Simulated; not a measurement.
Consider the ligand exchange at the Al–O bond: `[NH2][Al]([OH])[SiH3]` + CH₃OH → `C[O][Al]([NH2])[SiH3]` + H₂O.

Computed with an electronic-structure code on PBE0-D4/def2-TZVP structures; ΔE is electronic, products minus reactants. CBS: MP2 limit from def2 TZ/QZ plus the TZ coupled-cluster correction, frozen cores. This one scheme is used for every species. DFT in def2-TZVPP. One conformer a species, not always the lowest.

```
                species  ωB97M-V energy (Eh)
`[NH2][Al]([OH])[SiH3]`           -665.58609
                  CH₃OH           -115.71773
`C[O][Al]([NH2])[SiH3]`           -704.86922
                    H₂O            -76.43342
```

Question: Work out ΔE.

Answer: ΔE = (-704.86922) + (-76.43342) − (-665.58609) − (-115.71773) = 0.00118 Eh = +3.1 kJ/mol. CCSD(T)/CBS gives +1.3 kJ/mol.

Largest T1 diagnostic among the species: 0.013.

In def2-TZVPP, CCSD(T) changes the Hartree–Fock value by −3.7 kJ/mol (the triples alone add −0.6 kJ/mol) and MP2 changes it by −4.1 kJ/mol. The D4 term adds −5.0 kJ/mol with B3LYP and −3.0 kJ/mol with PBE0; it sums over pairs of atoms, weighted by their polarisabilities, and B3LYP, whose exchange is more repulsive, gets the larger term.

B3LYP here is the variant with VWN-RPA as its local correlation; programs differ in this.

Wall times of runs on species here (3 to 13 atoms): PBE0-D4/def2-TZVPP single point (4 runs), 0.2 to 4.1 s each; CCSD(T)/def2-TZVPP single point (4 runs), 0.3 s to 4.2 min each. They ran on 2 to 4 threads of Arm Neoverse V1 (where recorded). Some hosts were shared, and the program was a development build.
